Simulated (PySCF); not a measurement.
A structure optimised at PBE0-D3(BJ)/def2-SVP, used in a PySCF frequency run:

```
C
F 1 1.3680
H 1 1.1062 2 108.04
C 1 1.5115 3 110.10 2 -120.79
H 4 1.0979 1 109.73 3 -62.24
H 4 1.0984 5 109.40 1 -120.83
H 4 1.0999 5 108.80 6 -118.63
C 1 1.5192 3 105.75 2 119.04
O 8 1.2026 1 122.54 3 68.62
O 8 1.3294 9 124.00 1 178.99
H 10 0.9705 8 106.24 9 -0.12
```
Charge 0, spin multiplicity 1.

### Question
Write its SMILES and formula.

### Answer
C[C@H](F)C(=O)O, C3H5FO2

### Question
What are its rotational constants (standard atomic weights)?

### Answer
5.1862, 3.3408, 2.2032 GHz
